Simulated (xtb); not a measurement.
C₈H₉, charge +1, singlet, geometry from GFN2-xTB (a state made from the parent by changing its charge), atoms displaced at random by about 0.02 Å a coordinate. Base run: GFN2-xTB (xtb).

The xtb input:
```
$ xtb mol.xyz --gfn 2 --chrg 1 --opt --json

# file mol.xyz
17

C     -2.84556451     0.04669078     0.00873490
C     -1.45758520     0.02899306     0.02502912
C     -0.78735006    -1.11700328    -0.49005015
C      0.59266706    -1.16179932    -0.45038974
C      1.33971960    -0.06107090    -0.01958749
C      2.78767114    -0.03375239     0.00008681
C      0.65453989     1.10598482     0.47715523
C     -0.73746574     1.12825889     0.51530660
H     -3.41028107    -0.82235339    -0.28871614
H     -3.38364223     0.91291126     0.38332332
H     -1.30950384    -2.00655927    -0.83380547
H      1.11306358    -1.98212885    -0.87558311
H      3.20469801    -1.02616729    -0.33271881
H      3.21283234     0.29475789     0.93155855
H      3.15952554     0.71969742    -0.75350361
H      1.23456116     1.93872115     0.84726281
H     -1.21319254     2.04884563     0.85295479
```

Each row names what was changed in the base input (with any setting that the change needs).

```tsv
change	ΔE vs base (mEh)	optimiser steps
base	0.000	6
engine = inertial	0.020	-
opt level = loose	0.004	5
opt level = crude	0.034	4
opt level = vtight	-0.001	9
opt level = sloppy	0.004	5
opt level = tight	-0.001	7
engine = lbfgs	0.000	-
opt level = lax	0.000	6
alpb = thf	-76.437	6
```
